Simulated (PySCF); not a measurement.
# RuCp(CO)2(SiMe3): computed shieldings and shifts

RuCp(CO)2(SiMe3), C10H14O2RuSi, point group C1.

Bonds: Ru1-C2, Ru1-C3, Ru1-C4, Ru1-C5, Ru1-C6, Ru1-C12, Ru1-C14, Ru1-Si16, C2-C3, C2-C6, C3-C4, C4-C5, C5-C6, C12-O13, C14-O15, Si16-C17, Si16-C18, Si16-C19. C2 carries H7; C3 carries H8; C4 carries H9; C5 carries H10; C6 carries H11; C17 carries H20, H21, H22; C18 carries H23, H24, H25; C19 carries H26, H27, H28.

GIAO calculations in PySCF 2.14 on the PBE0-D3(BJ)/def2-SVP structure: isolated species, scalar relativity only through the core potential, equivalent atoms averaged; basis pcSseg-1 (def2-TZVP on Ru).

**Question.** Give the isotropic shieldings (ppm) with B3LYP, PBE0.

**Answer.** 
```json
{"atoms": "Si16", "environment": "silicon bonded to 3 C, Ru", "B3LYP": "288.9", "PBE0": "309.8"}
{"atoms": "O13/O15", "environment": "oxygen bonded to C", "B3LYP": "-66.2", "PBE0": "-64.1"}
{"atoms": "C12/C14", "environment": "carbon bonded to O, Ru", "B3LYP": "-45.7", "PBE0": "-39.9"}
{"atoms": "C2/C3/C4/C5/C6", "environment": "carbon bonded to 2 C, Ru, H", "B3LYP": "87.9", "PBE0": "93.9"}
{"atoms": "C17/C18/C19", "environment": "carbon bonded to Si, 3 H", "B3LYP": "171.1", "PBE0": "176.5"}
{"atoms": "H7/H8/H9/H10/H11", "environment": "hydrogen on a carbon bonded to 2 C, Ru", "B3LYP": "26.49", "PBE0": "26.31"}
{"atoms": "H20/H21/H22/H23/H24/H25/H26/H27/H28", "environment": "hydrogen on a carbon bonded to Si", "B3LYP": "31.07", "PBE0": "30.95"}
{"atoms": "HOMO–LUMO gap (eV)", "environment": "–", "B3LYP": "5.37", "PBE0": "5.82"}
```

**Question.** And the chemical shifts, against references computed in the same way?

**Answer.** 
| atoms | nucleus, reference | B3LYP | PBE0 |
| --- | --- | --- | --- |
| Si16 | $^{29}$Si, TMS | 49.0 | 42.2 |
| O13/O15 | $^{17}$O, H2O | 400.3 | 398.7 |
| C12/C14 | $^{13}$C, TMS | 225.0 | 224.3 |
| C2/C3/C4/C5/C6 | $^{13}$C, TMS | 91.3 | 90.5 |
| C17/C18/C19 | $^{13}$C, TMS | 8.1 | 7.9 |
| H7/H8/H9/H10/H11 | $^{1}$H, TMS | 4.90 | 4.96 |
| H20/H21/H22/H23/H24/H25/H26/H27/H28 | $^{1}$H, TMS | 0.31 | 0.31 |

**Question.** Which part of the shielding of Si16 depends on the functional?

**Answer.** Diamagnetic: B3LYP 883, PBE0 882 ppm; paramagnetic: B3LYP -594, PBE0 -572 ppm. The diamagnetic part, set mainly by inner electrons, hardly moves; the paramagnetic part goes with low-lying magnetically allowed excitations and carries the spread.

Ru is described by an effective core potential, so it has no shielding of its own here; spin–orbit effects on the atoms bonded to it, which can be large, are absent, and the values of these neighbours are rough. The averaged C atoms aren't alike in the static structure (σ from 76 to 96 ppm); the average presumes fast exchange among these sites. Unscaled 17O shifts of doubly bonded oxygen tend to come out too high, by tens of ppm or more. Experimental scales use liquid or dissolved standards, which lie at an offset from isolated H2O (liquid H2O: subtract about 36 ppm).

Wall-clock times with 28 atoms in the input: B3LYP/pcSseg-1 Ru:def2-TZVP NMR shielding, 2.3 min; PBE0/pcSseg-1 Ru:def2-TZVP NMR shielding, 3.2 min. They ran on 2 threads of Intel Xeon Platinum 8259CL. The times give a sense of scale, and aren't a controlled comparison. The hosts were shared, so the times are rough.
